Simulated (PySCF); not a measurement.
Spin states of ReO, started linear. Each multiplicity (4, 6, 8) was relaxed separately from this start (or a copy with other small noise):

```xyz
2

Re    -0.0134     0.0238    -1.0024
O      0.0134    -0.0238     1.0024
```

Charge 0. Energies are electronic, without zero-point terms. Runs at multiplicity 2 are not shown (unconverged, doubtful or too high), so this orders the listed states alone. The multiplicity alone is fixed; the spatial state is the one that the search reached.

Problem. Give the order of the spin states from PBE0-D3(BJ)/def2-SVP with def2 ECPs (PySCF; unrestricted).

Solution. Sextet < quartet < octet. The sextet lies lowest; the quartet follows 1.0 kcal/mol above it (close enough that another functional may reverse it).

| state | ΔE (kcal/mol) | <S²> | point group | bonding | Hessian |
|---|---|---|---|---|---|
| quartet | 1.0 | 3.78 | C∞v | same bonds | minimum |
| sextet | 0.0 | 8.76 | C∞v | same bonds | minimum |
| octet | 65.7 | 15.76 | C∞v | same bonds | minimum |

- quartet: Bonds (Å): Re1–O2 1.680.
- sextet: Distances (Å): Re1–O2 1.739.
- octet: Distances (Å): Re1–O2 2.113.

Spin–orbit coupling is left out, which matters for heavy atoms.
